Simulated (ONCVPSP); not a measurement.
## Er: ONCV pseudisation with LDA (Perdew-Wang 92), scalar-relativistic reference atom.

erbium, optimised norm-conserving Vanderbilt (ONCV), made with ONCVPSP 4.0.1 (LDA (Perdew-Wang 92), scalar-relativistic). Core [Kr] 4d10, reference 4f12 5s2 5p6 6s2. Waves: 5s+6s: rc 1.75 bohr, ncon 4, nbas 8, qcut 5.8 1/bohr, 2 projectors; 5p: rc 1.85 bohr, ncon 4, nbas 9, qcut 7.1 1/bohr, 2 projectors, debl 0.6 Ha; d scattering state at 0.15 Ha: rc 1.90 bohr, ncon 4, nbas 9, qcut 5.1 1/bohr, 2 projectors, debl 3 Ha; 4f: rc 1.30 bohr, ncon 4, nbas 9, qcut 15.5 1/bohr, local. Local part: the f channel. Core correction: none.

In the p channel the program set the typed energies aside and used -0.975, 0.250 Ha. In the d channel the program set the typed energies aside and used 0.050, 3.050 Ha.

All-electron outer shells of the reference configuration (LDA (PZ), scalar-relativistic, ld1.x):

| shell | level (eV) | outermost node (bohr) | outermost maximum (bohr) |
| --- | --- | --- | --- |
| 5s | -52.01 | 0.60 | 1.11 |
| 5p | -26.52 | 0.65 | 1.28 |
| 6s | -3.99 | 1.52 | 3.30 |
| 4f | -3.35 | – | 0.51 |

Results:

```
Cutoffs needed      : 90 Ha and 103 Ha (the cutoffs (Ha) at which the residual kinetic energy of the hardest occupied pseudo-wave falls to 1 and 0.1 mHa per electron)
Ghost test          : ghosts flagged at negative energy: s at -413.0 eV, p at -105.6 eV; GHOST(+) flagged for d at 165.3 eV; a true bound ghost makes a file unfit for plane-wave use
Configuration tests : tests left out (the all-electron energies of this program are off by 10 to 40 meV for near-neutral 4f atoms)
```

Generation and tests took about 7.1 s on one core of a shared server CPU.
